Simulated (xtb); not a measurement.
xtb input:

```bash
xtb mol.xyz --gfn 1 --sp --chrg 0 --uhf 0
```
mol.xyz:
```
2

K     -0.00000000    -0.00000000    -2.27610594
I      0.00000000     0.00000000     0.81596251
```

Question: Predict the final energy.

Answer: -4.29890 Eh (GFN1-xTB).
